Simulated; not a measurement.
Isoelectronic series with 47 electrons, each ion in its NIST ground configuration. Method: scalar-relativistic Kohn-Sham, SCAN, spin-polarised, spherical densities, finite nucleus; open shells are filled with parallel spins first (spin-orbit coupling, left out, can overturn this in heavy ions); meta-GGA in the generalised Kohn-Sham scheme; Fermi nuclear charge, rms radius of each element as measured or else 0.836 A^(1/3) + 0.57 fm; computed with a radial shooting solver on a logarithmic mesh with Libxc functionals. Total energies (hartree) and orbital eigenvalues (hartree):

ion,configuration,E (hartree),4f up,4d down,4d up
Eu16+,[Kr] 4d10 4f1,-10763.9321,-12.00243,-17.25536,-17.31690
Er21+,[Kr] 4d10 4f1,-12919.1353,-19.82626,-26.18530,-26.25717
Ta26+,[Kr] 4d10 4f1,-15303.8383,-29.28994,-36.75362,-36.83489
Pt31+,[Kr] 4d10 4f1,-17928.7241,-40.36298,-48.95246,-49.04269
Bi36+,[Kr] 4d10 4f1,-20806.5285,-53.02944,-62.78258,-62.88157
Ra41+,[Kr] 4d10 4f1,-23952.2989,-67.28081,-78.24973,-78.35735
Np46+,[Kr] 4d10 4f1,-27385.4215,-83.11255,-95.36271,-95.47891
Cf51+,[Kr] 4d10 4f1,-31127.8952,-100.5229,-114.1330,-114.2577
Lr56+,[Kr] 4d10 4f1,-35208.0485,-119.5119,-134.5737,-134.7071

Time and hardware: 9 timed runs behind this took 0.18 to 0.21 s of wall time each (median 0.2 s), on one thread (processor not recorded).
